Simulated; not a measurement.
Reaction (substitution at a C–C bond): `C[CH2][InH][NH2]` + NH₃ → `N[CH2][InH][NH2]` + CH₄

Calculated with an electronic-structure code (gas phase, PBE0-D4/def2-TZVP geometries, no zero-point term in ΔE). CBS: MP2 limit from def2 TZ/QZ plus the TZ coupled-cluster correction, frozen cores. This one scheme is used for every species. Elements past krypton have def2 core potentials. For In outer-core shells are correlated without core-valence functions, which leaves a few kJ/mol of doubt a bond. Each species was taken in one conformer, which may not be the lowest.

`C[CH2][InH][NH2]`:

Z-matrix (Å, degrees):
```
C
C 1 1.523
H 1 1.093 2 111.8
H 1 1.093 2 111.8 3 -119.9
H 1 1.095 2 111.7 3 120.0
In 2 2.157 1 113.4 3 60.0
H 2 1.094 1 111.0 3 -178.7
H 2 1.094 1 111.0 3 -61.3
N 6 2.017 2 112.8 1 -0.6
H 6 1.717 2 133.0 1 179.4
H 9 1.006 6 124.3 2 -0.1
H 9 1.006 6 124.7 2 179.9
```

NH₃:

Z-matrix (Å, degrees):
```
N
H 1 1.013
H 1 1.013 2 107.1
H 1 1.013 2 107.1 3 -114.5
```

`N[CH2][InH][NH2]`:

Cartesian coordinates in Å:
```
N 0.576 -1.732 0.066
C -0.462 -1.122 -0.754
In -0.781 1.019 -0.459
N 0.508 1.683 0.954
H 1.474 -1.297 -0.099
H 0.376 -1.618 1.051
H -1.406 -1.641 -0.576
H -0.230 -1.296 -1.807
H -1.798 2.259 -1.081
H 1.180 1.108 1.433
H 0.564 2.636 1.274
```

CH₄:

Z-matrix (Å, degrees):
```
C
H 1 1.090
H 1 1.090 2 109.5
H 1 1.090 2 109.5 3 -120.0
H 1 1.090 2 109.5 3 120.0
```

| species | MP2/def2-QZVPP energy (Eh) |
| --- | --- |
| `C[CH2][InH][NH2]` | -325.19997 |
| NH₃ | -56.47584 |
| `N[CH2][InH][NH2]` | -341.23148 |
| CH₄ | -40.42633 |

Problem. Work out ΔE.

Solution. ΔE = (-341.23148) + (-40.42633) − (-325.19997) − (-56.47584) = 0.01800 Eh = +47.3 kJ/mol. CCSD(T)/CBS gives +44.8 kJ/mol.

Largest T1 diagnostic among the species: 0.014.

From PBE to PBE0 (25 % exact exchange), in def2-TZVPP and without D4, ΔE moves by +6.1 kJ/mol.

Wall times of runs on species here (4 to 12 atoms): PBE0-D4/def2-TZVPP single point (4 runs), 0.25 to 2.7 s each; PBE0-D4/def2-TZVP relaxation (4 runs), 0.85 to 26 s each; PBE0-D4/def2-TZVP vibrational analysis (3 runs), 1.7 to 89 s each; CCSD(T)/def2-TZVPP single point (4 runs), 0.55 s to 2.6 min each. They ran on 2 to 4 threads of various AMD EPYC, Arm Neoverse and Intel Xeon processors (where recorded). Some hosts were shared, and the program was a development build.
